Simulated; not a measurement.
Ar4+, 14 electrons, occupied as [Ne] 3s1 3p3 (not the ground configuration).

All-electron calculation, non-relativistic Kohn-Sham, RPBE, spin-polarised, spherical densities, point nucleus; open shells are filled with parallel spins first. Program: a radial shooting solver on a logarithmic mesh with Libxc functionals.

Energy parts (hartree):
| part | energy |
|---|---|
| total | -521.86691 |
| kinetic | 521.41420 |
| electron-nucleus | -1207.80203 |
| Hartree | 193.66556 |
| exchange-correlation | -29.14464 |

Orbitals (lengths in bohr, moments of r in powers of bohr; r(max) is where P^2 peaks):
\begin{tabular}{lrrrr}
orbital & occ. & eigenvalue (hartree) & <r^4> & r(max) \\ \hline
1s up & 1 & -116.8091 & 0.0002559 & 0.05652 \\
1s down & 1 & -116.7679 & 0.0002557 & 0.05651 \\
2s up & 1 & -13.35869 & 0.07460 & 0.3398 \\
2s down & 1 & -13.31586 & 0.07362 & 0.3402 \\
2p up & 3 & -10.98085 & 0.06475 & 0.2809 \\
2p down & 3 & -10.92542 & 0.06369 & 0.2814 \\
3s up & 1 & -3.09925 & 4.824 & 1.117 \\
3p up & 3 & -2.51042 & 6.452 & 1.164 \\
\end{tabular}

The highest occupied level is 3p up at -68.312 eV. Spin moment in Bohr magnetons: 4. Summed over all electrons, <r^2> = 9.293 bohr^2, which gives a Langevin (diamagnetic) susceptibility term of -7.36 x 10^-6 cm^3/mol.

Time and hardware: the calculation behind this needed 0.13 s on one thread (processor not recorded).
